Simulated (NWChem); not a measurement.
|  | SMILES | formula | geometry optimised at |
|---|---|---|---|
| A | [F][V]([F])([F])=[S] | VSF3 | PBE0/def2-SVP |
| B | C(=O)[Se]C | C2H4OSe | PBE0/def2-SVP |
| C | COB[SeH] | CH5BOSe | PBE-D3(BJ)/def2-SVP |
| D | B(O)(NC)N | CH7BN2O | PBE-D3(BJ)/def2-SVP |

Problem. Rank by dipole moment, lowest first, as NWChem gives it at B3LYP/6-31G*. Flexible species stand in one conformer each, which need not be the lowest.

Solution. A (0.12 D), B (1.19 D), D (1.58 D), C (2.34 D)
